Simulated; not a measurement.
Values are calculated unless marked as measured or tabulated.
Md3+, 98 electrons, occupied as [Rn] 5f11.5 7p0.5 (fractional occupations, a model configuration). Code: a radial shooting solver on a logarithmic mesh with Libxc functionals. Model: scalar-relativistic Kohn-Sham, r2SCAN, spin-unpolarised, spherical densities, finite nucleus; meta-GGA in the generalised Kohn-Sham scheme; Fermi nuclear charge, rms radius 5.89 fm (estimated from 0.836 A^(1/3) + 0.57 fm).

Unscreened Slater integrals over Kohn-Sham orbitals (hartree).

| integral | value |
|---|---|
| F0(7p,7p) | 0.24274 |
| F2(7p,7p) | 0.13675 |
| F0(7p,5f) | 0.31034 |
| F2(7p,5f) | 0.053965 |
| G2(7p,5f) | 0.013939 |
| G4(7p,5f) | 0.012586 |
| F0(7p,6p) | 0.30001 |
| F2(7p,6p) | 0.079548 |
| G0(7p,6p) | 0.013888 |
| G2(7p,6p) | 0.019610 |
| F0(7p,6s) | 0.30630 |
| G1(7p,6s) | 0.025623 |
| F0(5f,5f) | 0.89745 |
| F2(5f,5f) | 0.44680 |
| F4(5f,5f) | 0.29255 |
| F6(5f,5f) | 0.21516 |
| F0(5f,6p) | 0.68572 |
| F2(5f,6p) | 0.29405 |
| G2(5f,6p) | 0.17917 |
| G4(5f,6p) | 0.13449 |
| F0(5f,6s) | 0.79642 |
| G3(5f,6s) | 0.23735 |
| F0(6p,6p) | 0.59877 |
| F2(6p,6p) | 0.32877 |
| F0(6p,6s) | 0.65527 |
| G1(6p,6s) | 0.40183 |
| F0(6s,6s) | 0.74103 |

Derived for the open shells (J is the average intra-shell exchange parameter used in DFT+U). 5f: F4/F2 = 0.655, F6/F2 = 0.482, J = (286 F2 + 195 F4 + 250 F6)/6435 = 0.03708 hartree. 7p: J = F2/5 = 0.02735 hartree.

The calculation behind this took 0.17 s of wall time on one thread (processor not recorded).
